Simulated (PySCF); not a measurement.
NICS in one family of compounds.

Probes without a nucleus sit at each ring's centroid and 1 Å off its mean plane on both sides; NICS is minus the shielding there, NICSzz its component along the normal. Level: GIAO PBE0/pcSseg-1 (PySCF, non-relativistic, gas phase) on the GFN2-xTB geometries, one conformer each. Atom numbers follow the mapped SMILES.

Problem. Order these rings by mean NICS(1)zz, lowest (most negative) first (ppm).
A. ring C5–C6–S7–N8–N9 in `[CH3:1][C:2]([CH3:3])([CH3:4])[c:5]1[cH:6][s:7][n:8][n:9]1`
B. ring C5–C6–S7–N8–N9 in `[F:1][C:2]([F:3])([F:4])[c:5]1[cH:6][s:7][n:8][n:9]1`
C. ring C3–S4–N5–N6–C7 in `[CH3:1][S:2][c:3]1[s:4][n:5][n:6][c:7]1[C:8]([F:9])([F:10])[F:11]`
D. ring C5–S6–N7–N8–C9 in `[CH3:1][O:2][C:3](=[O:4])[c:5]1[s:6][n:7][n:8][c:9]1[C:10]([F:11])([F:12])[F:13]`

Solution. B (-33.5), A (-32.4), D (-29.4), C (-27.2).

```tsv
SMILES	ring	NICS(0)	NICS(1)	NICS(1)zz	HOMA	rms pucker (Å)	ring atoms with four or more neighbours
FC(F)(F)c1csnn1	5-membered ring with 2 N and S; formal bonds all aromatic	-13.3	-13.9	-33.5	–	0.00	0
CC(C)(C)c1csnn1	5-membered ring with 2 N and S; formal bonds all aromatic	-12.6	-13.6	-32.4	–	0.00	0
COC(=O)c1snnc1C(F)(F)F	5-membered ring with 2 N and S; formal bonds all aromatic	-11.3	-13.0	-29.4	–	0.00	0
CSc1snnc1C(F)(F)F	5-membered ring with 2 N and S; formal bonds all aromatic	-10.9	-12.1	-27.2	–	0.00	0
```

NICS(0) gives the same order. The isotropic NICS(1) gives the same order. NICS(1) and NICS(1)zz are means over the two faces.

Timing: 4 timed runs behind this (PBE0/pcSseg-1 NMR shielding; inputs of 10 to 19 atoms) took 23 s to 2.9 min of wall time each, on one thread of Arm Neoverse V2 (where recorded). Some hosts were shared, so the times are rough.
